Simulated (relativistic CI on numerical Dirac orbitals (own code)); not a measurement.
# Rn XV: what numerical and physical settings do to a radial Dirac CI calculation

Reference input:

```
atom Rn  Z=86  charge=14  electrons=72
nucleus A=222  rms_radius_fm=5.6915
hamiltonian dirac-coulomb  breit=on  qed=on  c_scale=1
orbitals kli  potential=per-configuration
slater_scale 1
correlation none
mixing on
grid step=0.0125 r_max=17.3
scf mixing=0.4 start=green max_iterations=150 tolerance=2e-08 node_fill=0.05
configurations
  [Xe] 4f14 5d4
  [Xe] 4f14 5d3 5f
  [Xe] 4f14 5d3 6s
  [Xe] 4f14 5d2 6s2
  [Kr] 4d10 4f14 5s 5p6 5d5
end
```

Computed lowest total energy -23491.66195 Ha, first excitation 31085.9 cm⁻¹, 60 SCF steps. Runs with settings changed; * marks those that are bad on purpose:

| Changed | Outcome | Lowest level | ΔE (Ha) | First excitation (cm⁻¹) | SCF steps | Message |
| --- | --- | --- | --- | --- | --- | --- |
| nuclear radius 6.2607 fm | converged | 5s²5d⁴ ³P0 | 1.44 | 31086.7 | 60 |  |
| start potential thomas-fermi, SCF tolerance 1e-05, SCF mixing 0.2 | converged | 5s²5d⁴ ³P0 | -7.49e-08 | 31085.9 | 55 |  |
| Breit term off | converged | 5s²5d⁴ ³P0 | -29.4 | 31964.2 | 60 |  |
| Slater scale 1.2, Breit term off, SCF mixing 0.2 | converged | 5s²5d⁴ ³P0 | -29.4 | 29508.3 | 65 |  |
| node fill of the KLI weights 50 * | converged | 5s²5d⁴ ³P0 | 1.37 | 34538.7 | 62 |  |
| end of the grid at 0.52 bohr * | not converged |  |  |  | 1 | SCF of 1s2 2s2 2p6 3s2 3p6 3d10 4s2 4p6 4d10 4f14 5s2 5p6 5d4 stopped: an orbital could not be found |
